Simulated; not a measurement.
Species: K XI. Configuration: [He] 2s2 2p5 (the NIST ground configuration). Calculated with a radial shooting solver on a logarithmic mesh with Libxc functionals: scalar-relativistic Kohn-Sham, PBE, spin-unpolarised, spherical densities, point nucleus.

Radial electron density D(r) = 4 pi r^2 rho(r):

r (bohr)  D(r) (e/bohr)
0.007788          2.680
0.008573          3.146
0.009513          3.730
0.01047           4.350
0.01153           5.055
0.01269           5.850
0.01408           6.818
0.0155            7.814
0.01706           8.908
0.01878           10.09
0.02083           11.47
0.02293           12.82
0.02525           14.21
0.02779           15.61
0.03083           17.11
0.03394           18.42
0.03736           19.61
0.04146           20.69
0.04563           21.44
0.05023           21.91
0.05529           22.04
0.06135           21.80
0.06753           21.22
0.07434           20.34
0.08183           19.22
0.0908            17.87
0.09995           16.62
0.11              15.53
0.1221            14.67
0.1344            14.30
0.1479            14.39
0.1628            14.95
0.1807            15.98
0.1989            17.16
0.2189            18.34
0.241             19.28
0.2674            19.77
0.2943            19.56
0.324             18.62
0.3566            16.99
0.3957            14.59
0.4356            12.02
0.4794            9.372
0.532             6.686
0.5856            4.573
0.6446            2.914
0.7096            1.719
0.7873           0.8820
0.8667           0.4321
0.954            0.1909
1.05            0.07528
1.165           0.02386
1.283          0.007158

D(r) has 2 maxima, at r = 0.0549, 0.272 bohr, and minima at 0.139 bohr, inside which lie 2.21 electrons.

Cost: the calculation behind this took 0.04 s (wall time) on one thread (processor not recorded).
